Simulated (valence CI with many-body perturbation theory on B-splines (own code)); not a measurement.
## Hs LXXXV: calculated level list

Level of theory: valence CI with perturbative core correlation (CI+MBPT): six valence electrons over a frozen Dirac-Fock core [Ar], a basis of 7 s, 7 p, 8 d, 6 f, 4 g, 1 h functions for each j, with the one-electron correlation potential Σ1 (screened to all orders), the two-electron term Σ2, the three-electron term Σ3, Breit, model QED; selected single and double excitations, second order for the rest, scaled by the run's own slope (own B-spline code, finite nucleus).

The last digits are not significant, and no measured levels were compared; by estimate large intervals hold to a few tenths of a per cent, small ones and those within an open d or f shell to about a per cent. Among the levels kept, up to 420 cm⁻¹ of a level comes from second order outside the variational space, and about a tenth of that is noise between levels of different J, which matters for small intervals. The list stops below the first excitations out of the core. Only levels of the ground parity were solved; by the run's estimate the other parity begins above the list, which can be wrong where configurations are misplaced.

Levels 1 to 10 of 10, with energies above the lowest level, (3d3/2^4 3d5/2^2) J=4. "Leading %" is the weight of the configuration and term that name the level; weights of strongly mixed levels are sums over their largest components and can fall short, so below about 35 % the name and the second component can differ from the true leading terms, or belong to a minority configuration. In the jj column 3d3/2^4 stands for four electrons in 3d with j = 3/2.

```json
{"No.": "1", "Configuration": "3d6", "Term": "3F", "J": "4", "E (× 10³ cm⁻¹)": "0.00", "Leading %": "43", "Second component": "22 % 3d6 5D", "g": "1.185", "Leading jj": "3d3/2^4 3d5/2^2 (100 %)"}
{"No.": "2", "Configuration": "3d6", "Term": "3P", "J": "2", "E (× 10³ cm⁻¹)": "121.55", "Leading %": "34", "Second component": "23 % 3d6 3D", "g": "1.194", "Leading jj": "3d3/2^4 3d5/2^2 (100 %)"}
{"No.": "3", "Configuration": "3d6", "Term": "3P", "J": "0", "E (× 10³ cm⁻¹)": "407.58", "Leading %": "60", "Second component": "32 % 3d6 1S", "g": "", "Leading jj": "3d3/2^4 3d5/2^2 (99 %)"}
{"No.": "4", "Configuration": "3d6", "Term": "5D", "J": "4", "E (× 10³ cm⁻¹)": "3269.9", "Leading %": "47", "Second component": "23 % 3d6 3H", "g": "1.169", "Leading jj": "3d3/2^3 3d5/2^3 (100 %)"}
{"No.": "5", "Configuration": "3d6", "Term": "5D", "J": "3", "E (× 10³ cm⁻¹)": "3280.4", "Leading %": "50", "Second component": "32 % 3d6 3F", "g": "1.273", "Leading jj": "3d3/2^3 3d5/2^3 (100 %)"}
{"No.": "6", "Configuration": "3d6", "Term": "3H", "J": "6", "E (× 10³ cm⁻¹)": "3338.3", "Leading %": "62", "Second component": "38 % 3d6 1I", "g": "1.075", "Leading jj": "3d3/2^3 3d5/2^3 (100 %)"}
{"No.": "7", "Configuration": "3d6", "Term": "3G", "J": "5", "E (× 10³ cm⁻¹)": "3353.7", "Leading %": "63", "Second component": "37 % 3d6 3H", "g": "1.111", "Leading jj": "3d3/2^3 3d5/2^3 (100 %)"}
{"No.": "8", "Configuration": "3d6", "Term": "5D", "J": "1", "E (× 10³ cm⁻¹)": "3355.3", "Leading %": "38", "Second component": "32 % 3d6 3P", "g": "1.167", "Leading jj": "3d3/2^3 3d5/2^3 (100 %)"}
{"No.": "9", "Configuration": "3d6", "Term": "3F", "J": "2", "E (× 10³ cm⁻¹)": "3475.3", "Leading %": "46", "Second component": "29 % 3d6 3P", "g": "0.998", "Leading jj": "3d3/2^3 3d5/2^3 (100 %)"}
{"No.": "10", "Configuration": "3d6", "Term": "3D", "J": "3", "E (× 10³ cm⁻¹)": "3490.0", "Leading %": "35", "Second component": "24 % 3d6 1F", "g": "1.056", "Leading jj": "3d3/2^3 3d5/2^3 (100 %)"}
```

The ionisation energy to 3d5 2D_5/2 of the next ion comes out as 12045 eV (NIST: 12040 ± 200 eV (theoretical)). All 10 levels together are meant to be complete up to 3515.9 × 10³ cm⁻¹.

Cost: the run behind this needed 4.3 min of wall time on one thread of Intel Xeon at 2.3 GHz. The host was shared, so the time is rough.
